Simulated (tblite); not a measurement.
Species: C₂H₃F₄NO₄S₂.
Cartesian coordinates in Å at the GFN2-xTB level; atoms count from 1:
```
atom  x, y, z in Å
C1    -1.165   -1.561    0.088
N2    -0.294   -0.452    0.421
S3    -0.795    0.819    1.318
O4    -0.061    1.945    0.906
O5    -2.196    0.824    1.441
F6    -0.225    0.358    2.744
S7     1.255   -0.279   -0.128
O8     2.077    0.216    0.905
O9     1.612   -1.465   -0.822
C10    1.025    1.057   -1.460
F11    1.542    0.606   -2.599
F12   -0.281    1.239   -1.668
F13    1.599    2.202   -1.172
H14   -0.595   -2.227   -0.558
H15   -1.455   -2.084    0.998
H16   -2.051   -1.189   -0.424
```

Level: GFN2-xTB in tblite, geometry and Hessian alike; calculated harmonic values, unscaled, isolated species. The method is semi-empirical: single wavenumbers can be off by several per cent or more. One conformer, not necessarily the lowest. The optimisation stopped once no atom felt more than 0.01 eV/Å.

Lowest wavenumbers of the output (negative numbers stand for imaginary wavenumbers):
```
mode    cm-1
  1     -37.4
  2      39.3
  3      62.8
  4      94.6
  5      97.9
  6     119.9
  7     146.8
  8     175.3
  9     220.5
 10     231.0
 11     260.4
 12     284.1
 13     303.7
 14     326.6
 15     342.8
```

**Question.** Is this structure a minimum?

**Answer.** Not by this Hessian. 1 mode is imaginary beyond 20i (37i cm⁻¹), so at this level the point lies at or near a first-order saddle. The curvature is small, so loose convergence or finite differences may be the whole cause.

**Question.** Which atoms move in the imaginary mode?

**Answer.** 37i: C1 (N-methyl carbon) 41 %, H16 (methyl hydrogen) 17 %, H15 (methyl hydrogen) 15 %. These are shares of the mass-weighted motion.

**Question.** What is the remedy?

**Answer.** Step along that mode in both directions, optimise again with tighter thresholds and repeat the frequencies. The zero-point energy of this point (48.4 kcal/mol) counts the 41 real modes alone, and thermal corrections from it aren't those of a minimum.
